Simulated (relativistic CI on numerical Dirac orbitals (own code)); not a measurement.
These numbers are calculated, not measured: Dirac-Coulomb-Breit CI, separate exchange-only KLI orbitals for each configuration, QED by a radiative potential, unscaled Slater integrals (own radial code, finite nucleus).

CI space (outside the closed core [Ne]): 3s2.3p6.3d, 3s2.3p5.3d2, 3s.3p6.3d2, 3s2.3p6.4s, 3s2.3p6.4p, 3s2.3p6.4d, 3s2.3p5.3d.4s, 3s2.3p6.4f, 3s2.3p5.3d.4p, 3s2.3p5.3d.4d, 3s2.3p5.3d.4f, 3s2.3p6.5s, 3s.3p6.3d.4s, 3s2.3p6.5p, 3s2.3p6.5d, 3s2.3p6.5f, 3s2.3p6.5g, 3s.3p6.3d.4p, 3p6.3d2.4p, 3s.3p6.4s2, 3s2.3p5.3d.5s, 3p6.3d3, 3p5.3d4, 3p5.3d3.4s, 3p6.3d2.4s, 3p5.3d2.4s2. Double excitations out of closed p, d and f shells are left out; levels of such configurations are missing from the list, as are those of other unlisted configurations, and high levels can miss mixing partners. These lack a partner that the ground configuration has and come out too high: 3s2.3p5.3d.4p, 3s2.3p5.3d.4d, 3s2.3p5.3d.4f, 3s2.3p5.3d.5s.

At this charge energies of transitions that change n are usually good to better than 1 %, and those within a shell (Δn = 0) to a few per cent.

Outline of the computed level scheme of Ds XCII. Lowest level of each configuration: 3s2.3p6.3d 2D_3/2 at 0.00 eV; 3s2.3p5.3d2 4D°_3/2 at 432.49 eV; 3s.3p6.3d2 4F_3/2 at 3475.88 eV.

Some strong electric-dipole decays among the lowest 45 levels: 3s.3p6.3d2 4P_1/2 → 3s2.3p5.3d2 2P°_3/2 (2.2e+14 s⁻¹); 3s2.3p5.3d2 2D°_3/2 → 3s2.3p6.3d 2D_3/2 (2.1e+14 s⁻¹); 3s.3p6.3d2 4F_5/2 → 3s2.3p5.3d2 2G°_7/2 (1.6e+14 s⁻¹); 3s2.3p5.3d2 2P°_3/2 → 3s2.3p6.3d 2D_5/2 (1.4e+14 s⁻¹); 3s2.3p5.3d2 2D°_5/2 → 3s2.3p6.3d 2D_5/2 (1.4e+14 s⁻¹); 3s2.3p5.3d2 2F°_7/2 → 3s2.3p6.3d 2D_5/2 (1.3e+14 s⁻¹); 3s2.3p5.3d2 2P°_1/2 → 3s2.3p6.3d 2D_3/2 (1.1e+14 s⁻¹); 3s.3p6.3d2 4F_3/2 → 3s2.3p5.3d2 4D°_3/2 (8.7e+13 s⁻¹).

LS names give the leading component of a level, which can be under half, so a name can repeat, a term be missing and a line seem to break the LS rules.

Time and hardware: the run behind this took 1.8 s on one thread of AMD EPYC 7B13 (Zen 3). The host was shared, so the time is rough.
